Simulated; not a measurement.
Input (BLYP/def2-TZVPD):

Input:
```yaml
crystal:
  periodic: [false, false, false]
  atoms:
    - {symbol: F, position_ang: [-1.05585906, -0.76533422, -0.06923372]}
    - {symbol: O, position_ang: [0.75895965, 0.15060829, -1.57133207]}
    - {symbol: H, position_ang: [0.76047728, 1.02197646, -1.16283373]}
    - {symbol: H, position_ang: [0.01375699, -0.30736923, -1.04543384]}
    - {symbol: O, position_ang: [0.24135881, 0.57446761, 1.63692393]}
    - {symbol: H, position_ang: [1.10263810, 0.32849352, 1.28500004]}
    - {symbol: H, position_ang: [-0.37668857, 0.04430007, 1.02163606]}
basis:
  gaussian:
    orbitals: def2-TZVPD
hamiltonian:
  xc: {name: BLYP}
total_charge: -1
output: {forces: true}
```

Output:

```
Functional definition: BLYP
integrals: 0.05 GiB planned
769 factors; their error is unknown
mean field: 0.43 GiB planned
mean field evaluation 1: about -6876.9464 eV, gradient 5.0e1 eV
mean field evaluation 2: about -6852.4897 eV, gradient 1.3e2 eV
mean field evaluation 4: about -6880.8651 eV, gradient 7.3e0 eV
mean field evaluation 8: about -6880.9442 eV, gradient 4.5e-2 eV
mean field evaluation 16: about -6880.9287 eV, gradient 9.7e-5 eV
mean field -6880.92867115 eV, -252.8694646037 hartree, gradient 1.1e-5 eV, S^2 0.000000; 0 other end points of the search recorded, 0 dependent functions left out
the calculation of the forces begins
reference -6880.92898601 eV, -252.8694761747 hartree; 15, 15 occupied and 141, 141 virtual orbitals, 769 factors
Total energy: -6880.92898601 eV, -252.8694761747 hartree
Atom 0 at    -1.055859    -0.765334    -0.069234 Å, force    -0.213019    -0.154406    -0.013968 eV/Å
Atom 1 at     0.758960     0.150608    -1.571332 Å, force     0.354540    -0.259425    -0.524848 eV/Å
Atom 2 at     0.760477     1.021976    -1.162834 Å, force     0.037094     0.478445     0.174219 eV/Å
Atom 3 at     0.013757    -0.307369    -1.045434 Å, force    -0.270301    -0.146107     0.178969 eV/Å
Atom 4 at     0.241359     0.574468     1.636924 Å, force    -0.181850     0.384599     0.536172 eV/Å
Atom 5 at     1.102638     0.328494     1.285000 Å, force     0.479760    -0.103806    -0.140328 eV/Å
Atom 6 at    -0.376689     0.044300     1.021636 Å, force    -0.206225    -0.199300    -0.210215 eV/Å
Dipole moment:     0.379694     0.275219     0.024897 e Å
```

It need not be the lowest isomer of its formula.
